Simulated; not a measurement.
Values are calculated unless marked as measured or tabulated.
Question: The mean radii <r> (bohr) of the occupied orbitals of an atom or ion are listed with their occupations. Level of theory: non-relativistic Kohn-Sham, PBE, spin-polarised, spherical densities, point nucleus (a radial shooting solver on a logarithmic mesh with Libxc functionals).

orbital  occ.      <r>
1s          2  0.01801
2s          2  0.07568
2p          6  0.06389
3s          2   0.1899
3p          6   0.1806
3d         10   0.1572
4s          2   0.4130
4p          6   0.4149
4d         10   0.4171
4f         14   0.4202
5s          2   0.9015
5p          6   0.9588
5d         10    1.141
6s          2    2.080

Name the element and its charge. Open shells, if any, are filled with parallel spins first.

Answer: Z = 84, polonium, charge +4: Po4+ in [Hg]. The 1s radius gives Z: for a bare nucleus <r> = 1.5/Z, 0.01786 bohr for Z = 84, and screening makes it slightly larger (0.01801 here). The occupations add up to 80, and the charge is Z minus that.

The run behind this took 0.29 s (wall time) on one thread (processor not recorded).
